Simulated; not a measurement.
Process, species as SMILES: C[Si@H](Cl)[N-][SiH3] -> C[Si@H](Cl)N[SiH2-]
Each molecule is optimised on its own at B3LYP-D3(BJ)/def2-TZVP, one conformer each, not searched for the lowest.

Quantity: isomerisation energy (electronic energy difference), in kcal/mol. Cores are frozen in the correlated levels unless marked. Spin-orbit coupling is left out. Non-relativistic. Anions need diffuse functions: aug- sets have them; def2-D sets add few; the other sets have none. Basis-set limits of correlation are two-point, X^-3; Hartree-Fock from the larger set. [CCSD(T)-MP2]/basis is that difference in the basis named.

```
level                                                                             program  isomerisation energy (kcal/mol)
-------------------------------------------------------------------------  --------------  -------------------------------
HF/STO-3G                                                                         unnamed                              0.7
HF/6-31G*                                                                         unnamed                             21.9
HF/aug-cc-pV(T+d)Z                                                                unnamed                             23.6
HF/cc-pwCVTZ                                                                      unnamed                             25.4
HF/cc-pV(Q+d)Z                                                                    unnamed                             24.5
PBE/def2-TZVPD                                                                    unnamed                             17.4
PBE-D3(BJ)/def2-TZVPD                                                     unnamed + dftd3                             16.5
B3LYP-D4/def2-TZVPD                                                       unnamed + dftd4                             19.7
LC-wPBE-D3(BJ)/def2-TZVPD                                                 unnamed + dftd3                             20.3
LC-wPBE-D4/def2-TZVPD                                                     unnamed + dftd4                             20.2
wB97X-V/def2-TZVPD                                                                unnamed                             20.6
B2GP-PLYP/def2-TZVPD                                                              unnamed                             22.4
MP2/cc-pV(T+d)Z                                                                   unnamed                             23.4
MP2/cc-pV(Q+d)Z                                                                   unnamed                             23.3
RI-MP2/aug-cc-pV(Q+d)Z                                                            unnamed                             22.8
RI-MP2/CBS(aug-cc-pV(T+d)Z,aug-cc-pV(Q+d)Z)                                       unnamed                             23.3
CCSD(T)/STO-3G                                                                    unnamed                             10.4
CCSD(T)/6-31G                                                                     unnamed                             -1.8
CCSD(T)/aug-cc-pV(T+d)Z                                                           unnamed                             18.7
RI-MP2/CBS(aug-cc-pV(T+d)Z,aug-cc-pV(Q+d)Z)+[CCSD(T)-MP2]/aug-cc-pV(D+d)Z         unnamed                             20.1
CCSD(T)/CBS(aug-cc-pV(T+d)Z,aug-cc-pV(Q+d)Z)                                      unnamed                             20.7
```
